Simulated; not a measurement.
All-electron atom: Ra26+ in [Kr] 4d10 4f14 5s2 (the NIST ground configuration).

Calculated with a radial shooting solver on a logarithmic mesh with Libxc functionals: Dirac Kohn-Sham, PBE, spin-unpolarised, spherical densities, finite nucleus; Fermi nuclear charge, rms radius 5.7211 fm.

Energy parts (eV):
part                       energy
total                  -673639.53
kinetic                 807183.68
electron-nucleus      -1679614.91
Hartree                 210104.99
exchange-correlation    -11313.29

Orbitals (lengths in bohr, moments of r in powers of bohr):
| orbital | occ. | eigenvalue (eV) | <r^4> | <r^2> | <1/r> |
|---|---|---|---|---|---|
| 1s1/2 | 2 | -104604.1 | 2.477e-07 | 0.0002965 | 113.4 |
| 2s1/2 | 2 | -19767.91 | 0.00003432 | 0.004396 | 28.43 |
| 2p1/2 | 2 | -19076.13 | 0.00001984 | 0.003053 | 28.40 |
| 2p3/2 | 4 | -15998.57 | 0.00003501 | 0.004223 | 21.66 |
| 3s1/2 | 2 | -5403.124 | 0.001221 | 0.02837 | 10.40 |
| 3p1/2 | 2 | -5086.068 | 0.001042 | 0.02557 | 10.31 |
| 3p3/2 | 4 | -4383.674 | 0.001576 | 0.03174 | 8.538 |
| 3d3/2 | 4 | -3868.982 | 0.001008 | 0.02393 | 8.442 |
| 3d5/2 | 6 | -3722.950 | 0.001138 | 0.02558 | 8.068 |
| 4s1/2 | 2 | -1812.482 | 0.02476 | 0.1316 | 4.474 |
| 4p1/2 | 2 | -1670.522 | 0.02532 | 0.1316 | 4.370 |
| 4p3/2 | 4 | -1488.533 | 0.03657 | 0.1588 | 3.765 |
| 4d3/2 | 4 | -1258.392 | 0.03839 | 0.1585 | 3.591 |
| 4d5/2 | 6 | -1224.015 | 0.04244 | 0.1670 | 3.463 |
| 4f5/2 | 6 | -922.4084 | 0.04368 | 0.1591 | 3.206 |
| 4f7/2 | 8 | -913.5343 | 0.04569 | 0.1630 | 3.159 |
| 5s1/2 | 2 | -831.6871 | 0.3390 | 0.4998 | 2.151 |

The highest occupied level is 5s1/2 at -831.69 eV. For comparison, the ionisation energy in NIST's Atomic Spectra Database is 860 eV (theoretical). In exact Kohn-Sham theory the highest level is minus the ionisation energy, but local and semilocal functionals leave it too shallow, through self-interaction and a potential that decays too fast; potentials with the right tail come closer. The electron density at the nucleus is 4.435e+06 e/bohr^3.

The calculation behind this took 0.12 s on one thread (processor not recorded).
